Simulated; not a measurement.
The numbers below are computed, except where a source is named.
Species: neutral californium. Configuration: [Hg] 5f10 6p5 7s2 6f1 (not the ground configuration).

Level of theory: scalar-relativistic Kohn-Sham, RPBE, spin-unpolarised, spherical densities, finite nucleus; Fermi nuclear charge, rms radius 5.84 fm (estimated from 0.836 A^(1/3) + 0.57 fm) (a radial shooting solver on a logarithmic mesh with Libxc functionals).

Energy parts (eV):
part                       energy
total                  -895601.96
kinetic                1082617.04
electron-nucleus      -2293387.62
Hartree                 329600.73
exchange-correlation    -14432.11

Orbitals (lengths in bohr, moments of r in powers of bohr; r(max) is where P^2 peaks; r(90%) holds 90 % of the orbital's charge):
orbital  occ.  eigenvalue (eV)    r(max)  r(90%)
1s          2        -135499.2  0.007211  0.0231
2s          2        -25977.65   0.04370  0.0815
2p          6        -21076.31   0.03806  0.0809
3s          2        -6696.205    0.1242   0.198
3p          6        -5355.120    0.1286   0.210
3d         10        -4301.204    0.1055   0.198
4s          2        -1773.431    0.2757   0.413
4p          6        -1336.384    0.2978   0.453
4d         10        -935.0479    0.3003   0.479
4f         14        -524.0084    0.2577   0.485
5s          2        -410.1565    0.5637   0.831
5p          6        -271.1395    0.6297   0.948
5d         10        -135.4504    0.7039    1.12
5f         10         -12.8680    0.8701    1.87
6s          2         -64.9547     1.186    1.84
6p          5         -32.4814     1.436    2.35
6d          0          -6.5226     2.116    4.26
6f          1          -0.4334     15.83    23.1
7s          2          -8.7918     3.007    4.95
7p          0          -4.0826     4.097    7.06

The highest occupied level is 6f at -0.433 eV. The configuration is held as typed, so some empty levels lie below it. The density falls to 0.001 e/bohr^3 at r = 4.76 bohr. The electron density at the nucleus is 1.15e+07 e/bohr^3 (large components only).

Time and hardware: the calculation behind this took 0.47 s (wall time) on one thread (processor not recorded).
